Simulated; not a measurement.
A set of 12 reactions (ligand exchange), with CCSD(T)/CBS values in kJ/mol:

```json
{"reaction": "`CBC(C)Cl` + `CCS` → `CBSCC` + `CCCl`", "ΔE": "-92.7"}
{"reaction": "`OC1([SiH3])CC1` + `OC[TeH]` → `[SiH3]OC[TeH]` + `OC1CC1`", "ΔE": "-92.3"}
{"reaction": "`FC[SiH2][SnH3]` + NH₃ → `[NH2][SnH3]` + `FC[SiH3]`", "ΔE": "40.7"}
{"reaction": "`BC(C)=O` + `CNC` → `BN(C)C` + `CC=O`", "ΔE": "-161.8"}
{"reaction": "`O[SiH2]C1=NC1` + `C=C[SiH](O)O` → `C=C[SiH](O)O[SiH2]O` + `C1=NC1`", "ΔE": "-107.2"}
{"reaction": "`[NH2][GeH2][NH][SiH](N)F` + `N[SiH](N)F` → `N[Si@H](F)N[Si@H](N)F` + `[NH2][GeH2][NH2]`", "ΔE": "11.7"}
{"reaction": "`CNC(=O)[SiH2]Cl` + `[OH][SnH3]` → `Cl[SiH2][O][SnH3]` + `CNC=O`", "ΔE": "-137.8"}
{"reaction": "`BC(C=O)[SiH2]Cl` + `[NH2][AlH2]` → `[AlH2][NH][SiH2]Cl` + `BCC=O`", "ΔE": "-55.6"}
{"reaction": "`BNC(=N)F` + `[SiH3]S` → `BS[SiH3]` + `N=C(N)F`", "ΔE": "31.3"}
{"reaction": "`O=COC[SiH2]S` + `[OH][AlH2]` → `[AlH2][O][SiH2]S` + `COC=O`", "ΔE": "-141.2"}
{"reaction": "`F[SiH2]N[SiH](F)F` + `CO[SiH2]N` → `CO[SiH2]N[SiH2]F` + `N[SiH](F)F`", "ΔE": "-1.1"}
{"reaction": "`[OH][AlH][OH]` + `FBS` → `[OH][AlH][S]BF` + H₂O", "ΔE": "7.9"}
```

Program: an electronic-structure code. Geometries: PBE0-D4/def2-TZVP. ΔE: electronic, gas phase. CCSD(T)/CBS is the MP2 limit (def2-TZVPP, def2-QZVPP) plus CCSD(T) − MP2 in def2-TZVPP, frozen cores. This one scheme is used for every species. Functionals use def2-TZVPP. B3LYP here is the variant with VWN-RPA as its local correlation; programs differ in this. Elements past krypton have def2 core potentials. For Ge, Sn, Te outer-core shells are correlated without core-valence functions, which leaves a few kJ/mol of doubt a bond. Scalar relativity is left out up to krypton. One conformer a species, not always the lowest. Close contacts that the SMILES don't draw, and that count in the energies: Cl···B 2.30 Å in `CBC(C)Cl`; O···B 1.75 Å in `BC(C)=O`; F···Al 2.04 Å in `[OH][AlH][S]BF`.

(1) Give the mean, mean absolute and largest difference (level minus CCSD(T)/CBS, kJ/mol) for: B3LYP-D4, ωB97X-V, ωB97M-V, B2PLYP, B3LYP, HF/def2-TZVPP, MP2/def2-TZVPP, SCS-MP2/def2-TZVPP, CCSD/def2-TZVPP, CCSD(T)/def2-TZVPP, MP2/def2-QZVPP, SCS-MP2/def2-QZVPP, HF/CBS(def2), MP2/CBS(def2). (An estimate is asked.)

The largest T1 diagnostic in the set is 0.017, for `BC(C)=O` (customary mark 0.02).

CCSD(T)/CBS is a level of theory with its own doubt, and the functionals carry their triple-zeta basis error, so these figures describe this set and don't rank the functionals.

## Answers

(1) The program gave:
| level | mean | mean absolute | largest |
| --- | --- | --- | --- |
| B3LYP-D4 | 0.9 | 2.4 | 15.7 |
| ωB97X-V | 1.0 | 1.8 | 7.8 |
| ωB97M-V | 1.5 | 1.9 | 5.9 |
| B2PLYP | -0.3 | 3.6 | 16.7 |
| B3LYP | 0.9 | 5.0 | 23.9 |
| HF/def2-TZVPP | -9.6 | 15.8 | 29.6 |
| MP2/def2-TZVPP | -0.6 | 1.9 | -3.8 |
| SCS-MP2/def2-TZVPP | -2.1 | 4.0 | 10.4 |
| CCSD/def2-TZVPP | -1.0 | 3.5 | 10.5 |
| CCSD(T)/def2-TZVPP | 0.3 | 1.4 | 5.7 |
| MP2/def2-QZVPP | -1.0 | 1.6 | -3.5 |
| SCS-MP2/def2-QZVPP | -2.5 | 3.8 | -8.8 |
| HF/CBS(def2) | -10.4 | 16.7 | -30.4 |
| MP2/CBS(def2) | -0.9 | 1.7 | -4.3 |

Wall times of runs on species here (3 to 15 atoms): PBE0-D4/def2-TZVPP single point (48 runs), 0.2 to 6.5 s each on 2 to 4 threads, plus one NVIDIA H100 GPU for 6 of the runs; wB97X-V/def2-TZVPP single point (48 runs), 0.5 to 17 s each on 2 to 4 threads, plus one NVIDIA H100 GPU for 6 of the runs; wB97M-V/def2-TZVPP single point (48 runs), 0.55 to 23 s each on 2 to 4 threads, plus one NVIDIA H100 GPU for 6 of the runs; MP2/def2-QZVPP single point (38 runs), 4 to 55 s each on 2 to 4 threads, plus one NVIDIA H100 GPU for 6 of the runs; PBE0-D4/def2-TZVP relaxation (48 runs), 0.8 s to 3.1 min each on 2 to 4 threads, plus one NVIDIA H100 GPU for 7 of the runs; PBE0-D4/def2-TZVP vibrational analysis (33 runs), 0.8 s to 5 min each on 2 to 4 threads. They ran on various AMD EPYC, Arm Neoverse and Intel Xeon processors (where recorded). Some hosts and some GPUs were shared, so the times are rough. The program was a development build.
